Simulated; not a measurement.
`N=C(Cl)BN` and `N=C(Cl)C=S` differ in one atom or group.

PBE0-D4/def2-TZVP geometries, multiplicity 1. Each molecule was computed in one conformer, which needn't be the lowest.

```tsv
property	`N=C(Cl)BN`
size of the dipole moment (B3LYP/def2-TZVPP) / D	2.19
LUMO energy (PBE0/def2-TZVPP) / eV	-1.55
HOMO energy (ωB97M-V/def2-TZVPP) / eV	-10.37
HOMO–LUMO gap (PBE/def2-TZVPP) / eV	4.09
zero-point energy (PBE0-D4/def2-TZVP) / kJ/mol	165.6
LUMO energy (B3LYP/def2-TZVPP) / eV	-1.76
```

(1) What does the change do to each property? (An estimate is asked.)

## Answers

(1) The calculation gave: 
```csv
property,`N=C(Cl)C=S`,shift
size of the dipole moment (B3LYP/def2-TZVPP) / D,1.66,-0.53
LUMO energy (PBE0/def2-TZVPP) / eV,-3.75,-2.20
HOMO energy (ωB97M-V/def2-TZVPP) / eV,-9.79,0.58
HOMO–LUMO gap (PBE/def2-TZVPP) / eV,1.71,-2.38
zero-point energy (PBE0-D4/def2-TZVP) / kJ/mol,102.6,-63.0
LUMO energy (B3LYP/def2-TZVPP) / eV,-3.91,-2.15
```

With PBE0 the HOMO rises by 0.51 eV and the LUMO falls by 2.20 eV, so the gap narrows by about 2.71 eV. PBE moves the HOMO by 0.33 eV and ωB97M-V by 0.58 eV. The zero-point energy changes by -63.0 kJ/mol with -6 modes. Dipoles are sizes alone; their direction can turn.

B3LYP here is the variant with VWN-RPA as its local correlation; programs differ in this.

Positive LUMOs are unbound, so they and the gaps depend on the basis.

Wall times of runs on species here (7 to 9 atoms): PBE0-D4/def2-TZVPP single point (2 runs), 3.9 to 4.6 s each; B97M-V/def2-TZVPP single point (2 runs), 11 to 15 s each; PBE0-D4/def2-TZVP relaxation (2 runs), 37 to 46 s each; PBE0-D4/def2-TZVP vibrational analysis (2 runs), 2.5 to 3.2 min each. They ran on 2 threads of Arm Neoverse V1. The hosts were shared, so the times are rough. The program was a development build.
